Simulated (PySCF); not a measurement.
The PySCF input:
```python
from pyscf import gto, scf, mcscf
import numpy

mol = gto.Mole()
mol.atom = '''
    I    -3.24726000    1.86870000   -0.00022000
    C     0.00030000   -0.22020000    0.00680000
    I     1.80060000    0.94460000   -0.06450000
    H     0.01850000   -0.80210000    0.92070000
    H    -0.01540000   -0.86260000   -0.86590000
'''
mol.basis = 'sto-3g'
mol.spin = 2
mol.verbose = 4
mol.build()

mf = scf.ROHF(mol)
mf.kernel()
mc = mcscf.CASSCF(mf, 6, 6)
mc.kernel()
occ = numpy.linalg.eigvalsh(mc.fcisolver.make_rdm1(mc.ci, mc.ncas, mc.nelecas))[::-1]
ss = mc.fcisolver.spin_square(mc.ci, mc.ncas, mc.nelecas)[0]
print('natural occupations', occ.round(4), ' <S^2>', round(ss, 4))
```

Problem. What does this run give for the nuclear repulsion energy, SCF-reference Mulliken (on the basis functions themselves) charges in atom order, total energy, natural occupations of the active orbitals?

Solution. 
```
Item                                                                                                                     Result
--------------------------------------------------------------------------------  ---------------------------------------------
nuclear repulsion energy                                                                                            451.6982 Eh
SCF-reference Mulliken (on the basis functions themselves) charges in atom order  I1 0.00, C2 -0.14, I3 -0.01, H4 0.08, H5 0.08
total energy                                                                                                     -13739.9053 Eh
natural occupations of the active orbitals                                                   1.98, 1.95, 1.00, 1.00, 0.05, 0.02
```

This is triplet diiodomethane with one C–I bond stretched to about 1.8 times its length. The charges are those of the ROHF reference, while the total energy and occupations are those of the CASSCF(6,6) state. Neither state is shown to be the lowest.

Problem. Roughly what does it cost on one core?

Solution. roughly 12 core-seconds.
